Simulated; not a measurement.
Consider the ligand exchange at the Al–C bond: `[NH2][AlH][CH]=O` + `BS` → `B[S][AlH][NH2]` + `C=O`.

Isolated molecules relaxed with PBE0-D4/def2-TZVP; ΔE leaves out vibrations. CCSD(T)/CBS is the MP2 limit (def2-TZVPP, def2-QZVPP) plus CCSD(T) − MP2 in def2-TZVPP, frozen cores. This one scheme is used for every species. DFT in def2-TZVPP. HSE06 is defined as in plane-wave codes. One conformer a species, not always the lowest.

```csv
level,ΔE (kJ/mol)
r2SCAN0-D4,-121.4
HSE06-D4,-117.2
BHLYP-D4,-120.4
PBE-QIDH,-122.8
BLYP,-100.0
LC-ωPBE,-114.5
HF/def2-TZVPP,-123.0
SCS-MP2/def2-TZVPP,-120.5
```

Task: What does CCSD(T)/CBS give? (An estimate is asked.)

Result: The calculation gave: -119.0 kJ/mol. The listed levels differ from it by -2.4, 1.8, -1.4, -3.8, 19.0, 4.5, -4.0, -1.5 kJ/mol.

Largest T1 diagnostic among the species: 0.015.

From BLYP to BHLYP (50 % exact exchange), in def2-TZVPP and without D4, ΔE moves by −15.6 kJ/mol. Leaving LDA and LC-ωPBE aside and taking each functional with its dispersion term where it has one, the values, not all of them listed here, spread over 17.6 kJ/mol, from PBE-QIDH to BLYP-D4.

CCSD(T)/CBS has its own doubt, a few kJ/mol and more with outer-core shells, so smaller differences from it don't rank the levels.

Wall-clock times of runs on species here (4 to 9 atoms): HSE06-D4/def2-TZVPP single point, 0.45 s; PBE0-D4/def2-TZVP vibrational analysis (4 runs), 4 s to 2 min each. They ran on 2 threads of various AMD EPYC and Arm Neoverse processors (where recorded). Some hosts were shared with other jobs. The program was a development build.
